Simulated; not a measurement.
Program: an electronic-structure code.

Input:

```yaml
crystal:
  lattice:
    - [0.0, 5.43, 5.43]
    - [5.43, 0.0, 5.43]
    - [5.43, 5.43, 0.0]
  atoms:
    - { symbol: Si, position: [-0.00951142, -0.00028495, 0.00974502] }
    - { symbol: Si, position: [0.1256637, 0.12283895, 0.12795271] }
    - { symbol: Si, position: [-0.0047553, 0.00870575, 0.50274256] }
    - { symbol: Si, position: [0.125958, 0.12769316, 0.62848297] }
    - { symbol: Si, position: [-0.00906435, 0.49666344, -0.00818564] }
    - { symbol: Si, position: [0.12241342, 0.61574157, 0.12425471] }
    - { symbol: Si, position: [-0.00926319, 0.50771099, 0.50811497] }
    - { symbol: Si, position: [0.12704028, 0.63482498, 0.61911982] }
    - { symbol: Si, position: [0.49796176, -7.581e-05, 0.00203885] }
    - { symbol: Si, position: [0.61659671, 0.1262483, 0.13019315] }
    - { symbol: Si, position: [0.49845197, 0.00338034, 0.50349404] }
    - { symbol: Si, position: [0.62033841, 0.13129298, 0.62793374] }
    - { symbol: Si, position: [0.49862924, 0.49934223, 0.00034769] }
    - { symbol: Si, position: [0.61872311, 0.62712033, 0.12532316] }
    - { symbol: Si, position: [0.49891715, 0.50540536, 0.49788066] }
    - { symbol: Si, position: [0.61743995, 0.63015118, 0.62735917] }
    - { symbol: B, position: [0.94937954, 0.33091713, 0.84476024] }
magnetization:
  spin_polarized: true
basis:
  ecutwfc: 420.0
kpoints:
  mp_grid: { grid: [2, 2, 2] }
hamiltonian:
  xc: pbe
  pseudopotentials: { kind: paw, paw: { folder: soft_1 } }
scf:
  occupations: { method: fermi_dirac, width: 0.05 }
  lower_state_search: "off"
  max_iter: 96
md:
  timestep: 1
  n_steps: 25
  ensemble: nve
  temperature: 2100.0
  initial_velocities: maxwell_boltzmann
  seed: 791631
  temperature_schedule: [{ n_steps: 10, end_temperature: 100.0 }]
```

Run as:

```bash
$ dft run input.yaml --threads 1 --pin off --max-ram 3072MiB --backend cpu --events-out ev --progress --plain --runs-dir out
```

**Question.** Does this input run?

**Answer.** The input was rejected before any iteration.

```
Error: invalid value for `md.temperature_schedule`: only applies to ensemble: nvt_langevin, nvt_nose_hoover or npt_langevin, whose set-point it moves — drop it or switch ensemble
```

Time and hardware: the PBE dynamics run behind this (17 atoms in its input) lasted 0.06 s of wall time on one thread of AMD EPYC 7R43 (Zen 3), with a peak memory of 0.072 GiB. The host was shared, so the time is rough. The program was a development build.
